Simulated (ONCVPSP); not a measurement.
**cobalt: ONCV pseudisation with PBEsol, scalar-relativistic reference atom.**

ONCVPSP 4.0.1 was run on this input:

```
# ATOM AND REFERENCE CONFIGURATION
# atsym  z   nc   nv     iexc    psfile
  Co 27.00    5    2  -116133      upf
#
#   n    l    f
    1    0    2.00
    2    0    2.00
    2    1    6.00
    3    0    2.00
    3    1    6.00
    3    2    7.00
    4    0    2.00
#
# PSEUDOPOTENTIAL AND OPTIMIZATION
# lmax
    2
#
#   l,   rc,      ep,       ncon, nbas, qcut
    0    1.75    0.00    3    6    3.50
    1    1.85    0.02    4    9    3.60
    2    1.25    0.00    4    9   10.20
#
# LOCAL POTENTIAL
# lloc, lpopt,  rc(5),   dvloc0
    4    5    0.90   -1.00
#
# VANDERBILT-KLEINMAN-BYLANDER PROJECTORs
# l, nproj, debl
    0    2    1.50
    1    3    3.40
    2    2    1.80
#
# MODEL CORE CHARGE
# icmod, fcfact, rcfact
    0    0.00    0.00
#
# LOG DERIVATIVE ANALYSIS
# epsh1, epsh2, depsh
   -2.00    5.00    0.02
#
# OUTPUT GRID
# rlmax, drl
    6.00    0.01
#
# TEST CONFIGURATIONS
# ncnf
    4
# nvcnf
#   n    l    f
    2
    3    2    7.00
    4    0    1.00
#
    2
    3    2    7.00
    4    0    0.00
#
    2
    3    2    6.00
    4    0    0.00
#
    3
    3    2    7.00
    4    0    0.00
    4    1    1.00
#
```

Command:

```bash
oncvpsp.x < Co.dat > Co.out
```

Resulting log (shortened: citation, most of the input echo, consistency checks and plot data are left out):

```
ONCVPSP  (Optimized Norm-Conservinng Vanderbilt PSeudopotential)
scalar-relativistic version 4.0.1

#   n    l    f        energy (Ha)
    1    0    2.00    -2.7876397E+02
    2    0    2.00    -3.3003638E+01
    2    1    6.00    -2.8276911E+01
    3    0    2.00    -3.7534896E+00
    3    1    6.00    -2.4074667E+00
    3    2    7.00    -3.0244096E-01
    4    0    2.00    -2.0173199E-01

Reference configufation results
  iterations    31
  all-electron total energy (Ha)   -1.39190198D+03

Begin loop to  construct optimized pseudo wave functions
and semi-local pseudopoentials for all angular momenta

   Wellstate for l =  0  n =  5
     eigenvalue =   1.2983
     asymptotic potential =   1.7983
     half-point radius =  3.2936

Calculating optimized projector #   1

 for l=   0

    Fraction of norm inside rc  0.137007
    Optimizing pswf for qcut=   3.50 a_B^-1,  ecut=   6.13 Ha
    Residual kinetic energy error=  2.95D-04 Ha

    Energy error per electron        Cutoff
         Ha          eV             Ha
         0.01000     0.27211        3.12
         0.00100     0.02721        5.07
         0.00010     0.00272       37.23
         0.00001     0.00027       64.47

Calculating optimized projector #   2

 for l=   0

    Fraction of norm inside rc  0.192761
    Optimizing pswf for qcut=   3.50 a_B^-1,  ecut=   6.13 Ha
    Residual kinetic energy error=  1.54D-02 Ha

    Energy error per electron        Cutoff
         Ha          eV             Ha
         0.01000     0.27211        9.97
         0.00100     0.02721       46.12
         0.00010     0.00272       56.12
         0.00001     0.00027       69.85

   Wellstate for l =  1  n =  4
     eigenvalue =   0.0200
     asymptotic potential =   0.5200
     half-point radius =  5.7051

   Wellstate for l =  1  n =  6
     eigenvalue =   3.4200
     asymptotic potential =   3.9200
     half-point radius =  3.4411

   Wellstate for l =  1  n =  7
     eigenvalue =   6.8200
     asymptotic potential =   7.3200
     half-point radius =  3.1965

Calculating optimized projector #   1

 for l=   1

    Fraction of norm inside rc  0.096471
    Optimizing pswf for qcut=   3.61 a_B^-1,  ecut=   6.52 Ha
    Residual kinetic energy error=  9.63D-04 Ha

    Energy error per electron        Cutoff
         Ha          eV             Ha
         0.01000     0.27211        0.99
         0.00100     0.02721        5.32
         0.00010     0.00272       71.99
         0.00001     0.00027       84.19

Calculating optimized projector #   2

 for l=   1

    Fraction of norm inside rc  0.136262
    Optimizing pswf for qcut=   3.61 a_B^-1,  ecut=   6.52 Ha
    Residual kinetic energy error=  9.49D-02 Ha

    Energy error per electron        Cutoff
         Ha          eV             Ha
         0.01000     0.27211       70.14
         0.00100     0.02721      101.77
         0.00010     0.00272      129.52
         0.00001     0.00027      191.60

Calculating optimized projector #   3

 for l=   1

    Fraction of norm inside rc  0.107907
    Optimizing pswf for qcut=   3.61 a_B^-1,  ecut=   6.52 Ha
    Residual kinetic energy error=  3.61D-01 Ha

    Energy error per electron        Cutoff
         Ha          eV             Ha
         0.01000     0.27211       89.33
         0.00100     0.02721      127.67
         0.00010     0.00272      159.04
         0.00001     0.00027      231.08

   Wellstate for l =  2  n =  4
     eigenvalue =   1.4976
     asymptotic potential =   1.9976
     half-point radius =  2.3612

Calculating optimized projector #   1

 for l=   2

    Fraction of norm inside rc  0.708136
    Optimizing pswf for qcut=  10.21 a_B^-1,  ecut=  52.15 Ha
    Residual kinetic energy error=  5.23D-04 Ha

    Energy error per electron        Cutoff
         Ha          eV             Ha
         0.01000     0.27211       42.34
         0.00100     0.02721       49.69
         0.00010     0.00272      142.62
         0.00001     0.00027      208.42

Calculating optimized projector #   2

 for l=   2

    Fraction of norm inside rc  0.144326
    Optimizing pswf for qcut=  10.21 a_B^-1,  ecut=  52.15 Ha
    Residual kinetic energy error=  8.64D-04 Ha

    Energy error per electron        Cutoff
         Ha          eV             Ha
         0.01000     0.27211       43.20
         0.00100     0.02721       51.88
         0.00010     0.00272      102.77
         0.00001     0.00027      221.38

Construct Vanderbilt / Kleinmman-Bylander projectors

B matrix Hermiticity error, ll=   0
   1   2    6.7264E-05

  Orthonormal projector coefficients  1.4034E+01  2.4520E+00

B matrix Hermiticity error, ll=   1
   1   2   -1.2758E-04
   1   3    1.8112E-04
   2   3    2.0750E-04

  Orthonormal projector coefficients -3.9922E+01  1.1477E+01  1.9211E+00

B matrix Hermiticity error, ll=   2
   1   2    2.5282E-04

  Orthonormal projector coefficients -7.4537E+00 -3.1987E+00

Pseudoatom total energy  -27.991610

Diagnostic tests using Vanderbilt-Kleinman-Bylander pseudopotentials
  1 or more projectors used as specified by nproj input data

   l    rcore       rmatch      e in        delta e   norm test  slope test

   0   1.7592895   1.8127053  -0.2017320  -0.0000346   0.9998976   1.0002596
   0   1.7592895   1.8127053   1.2982680   0.0000140   1.0000841   1.0000841

   1   1.8566033   1.9129738   0.0200000   0.0000041   1.0000613   1.0000613
   1   1.8566033   1.9129738   3.4200000  -0.0000024   1.0003384   1.0003384
run_diag: lschvkbbe ERROR   3   3   1  60  6.81999998E+00  6.75508583E+00
   1   1.8566033   1.9129738   6.8200000  -0.0649142   0.9915771   0.6338628

   2   1.2509859   1.2889685  -0.3024410  -0.0000057   1.0001126   1.0001192
   2   1.2509859   1.2889685   1.4975590   0.0000086   1.0002862   1.0002862

 Testing for bound ghosts
   n   l    E NL Schr. Eq   E Basis Diag.   E Cutoff

       0                       -2.842684     59.88  WARNING - GHOST(-)
   1   0       -0.201767       -0.173655     59.88

       1                       -2.576683    144.06  WARNING - GHOST(-)
   2   1       -0.045840        0.023173    144.06

   3   2       -0.302447       -0.295627    283.17

 Testing for highly-localized positive-energy ghosts
       l    <radius>/rc     E Basis Diag.   E Cutoff

       1        0.316975        7.077341    144.06  WARNING - GHOST(+)

       1        0.559329       72.674846    144.06  WARNING - GHOST(+)

Test configuration 0

   n   l     f        eae           eps        diff
   1   0  2.0000 -278.76397181
   2   0  2.0000  -33.00363803
   2   1  6.0000  -28.27691133
   3   0  2.0000   -3.75348965
   3   1  6.0000   -2.40746673
   3   2  7.0000   -0.30244096   -0.30244665   -5.69D-06
   4   0  2.0000   -0.20173199   -0.20176662   -3.46D-05

    Total energies and differences
      AE_ref= -1.39190198D+03  AE_tst= -1.39190198D+03  dif=  0.00D+00
      PS_ref= -2.79916104D+01  PS_tst= -2.79916104D+01  dif=  6.39D-14
      PSP excitation error= -6.39D-14

Test configuration 1

   n   l     f        eae           eps        diff
   1   0  2.0000 -279.09026526
   2   0  2.0000  -33.32272460
   2   1  6.0000  -28.59660549
   3   0  2.0000   -4.07783580
   3   1  6.0000   -2.73232393
   3   2  7.0000   -0.62431928   -0.62239958    1.92D-03
   4   0  1.0000   -0.46887389   -0.46920700   -3.33D-04

    Total energies and differences
      AE_ref= -1.39190198D+03  AE_tst= -1.39156955D+03  dif=  3.32D-01
      PS_ref= -2.79916104D+01  PS_tst= -2.76589351D+01  dif=  3.33D-01
      PSP excitation error= -2.44D-04

Test configuration 2

   n   l     f        eae           eps        diff
   1   0  2.0000 -279.46978424
   2   0  2.0000  -33.69111342
   2   1  6.0000  -28.96592460
   3   0  2.0000   -4.45274465
   3   1  6.0000   -3.10755214
   3   2  7.0000   -0.99352301   -0.98683507    6.69D-03

    Total energies and differences
      AE_ref= -1.39190198D+03  AE_tst= -1.39095592D+03  dif=  9.46D-01
      PS_ref= -2.79916104D+01  PS_tst= -2.70456567D+01  dif=  9.46D-01
      PSP excitation error=  1.06D-04

Test configuration 3

   n   l     f        eae           eps        diff
   1   0  2.0000 -280.20169538
   2   0  2.0000  -34.44499710
   2   1  6.0000  -29.71778738
   3   0  2.0000   -5.16071009
   3   1  6.0000   -3.80682645
   3   2  6.0000   -1.65852407   -1.65814896    3.75D-04

    Total energies and differences
      AE_ref= -1.39190198D+03  AE_tst= -1.38963893D+03  dif=  2.26D+00
      PS_ref= -2.79916104D+01  PS_tst= -2.57328958D+01  dif=  2.26D+00
      PSP excitation error=  4.34D-03

Test configuration 4

   n   l     f        eae           eps        diff
   1   0  2.0000 -279.14774825
   2   0  2.0000  -33.37681311
   2   1  6.0000  -28.65082264
   3   0  2.0000   -4.13549872
   3   1  6.0000   -2.78999620
   3   2  7.0000   -0.67931620   -0.67626172    3.05D-03
   4   1  1.0000   -0.30269972   -0.30290131   -2.02D-04

    Total energies and differences
      AE_ref= -1.39190198D+03  AE_tst= -1.39137132D+03  dif=  5.31D-01
      PS_ref= -2.79916104D+01  PS_tst= -2.74607679D+01  dif=  5.31D-01
      PSP excitation error= -1.77D-04
```

Note: ghosts flagged at negative energy: s at -77.4 eV, p at -70.1 eV; GHOST(+) flagged for p at 192.6 eV. A true bound ghost makes a file unfit for plane-wave use.

The run took about 5 s on one core of a shared server CPU.
